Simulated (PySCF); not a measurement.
CH₂BNO₃ (SMILES O=C=NB(O)O), singlet, at a GFN2-xTB geometry; M062X/6-31G, TDA run with PySCF.

A correct input:

PySCF was given this input:
```python
from pyscf import gto, scf, dft, tdscf

mol = gto.Mole()
mol.atom = '''
    B     0.882202    0.460707    0.145850
    N    -0.263673   -0.423722    0.100893
    C    -1.358312   -0.781558   -0.188083
    O    -2.406267   -1.208975   -0.421877
    O     0.870916    1.657422   -0.463509
    H     0.075431    1.905672   -0.930273
    O     1.981084    0.079710    0.809865
    H     1.943276   -0.779061    1.227445
'''
mol.basis = '6-31g'
mol.charge = 0
mol.spin = 0
mol.verbose = 4
mol.build()

mf = dft.RKS(mol)
mf.xc = 'm062x'
mf.kernel()
td = mf.TDA()
td.nstates = 5
td.kernel()
td.analyze()
```

It converges to -344.46534 Eh.

Edit:
```diff
 mf.kernel()
-td = mf.TDA()
+td = mf.TDDFT_TDA()
 td.nstates = 5
```

**Question.** What happens when this is run?

**Answer.** The class name is misspelt. The run stops with an error: `AttributeError: 'RKS' object has no attribute 'TDDFT_TDA'`.

Edit:
```diff
 td.nstates = 5
+td.analyze()
 td.kernel()
-td.analyze()
```

**Question.** Predict the outcome of the edited job.

**Answer.** td.analyze() was called ahead of td.kernel(). The run stops with an error: `TypeError: unsupported operand type(s) for *: 'NoneType' and 'float'`.

Edit:
```diff
 mf.xc = 'm062x'
+mf.max_cycle = 2
 mf.kernel()
```

**Question.** What does the program do after this edit?

**Answer.** The response ran on an unconverged SCF. The run doesn't converge: `WARN: Ground state SCF is not converged`.
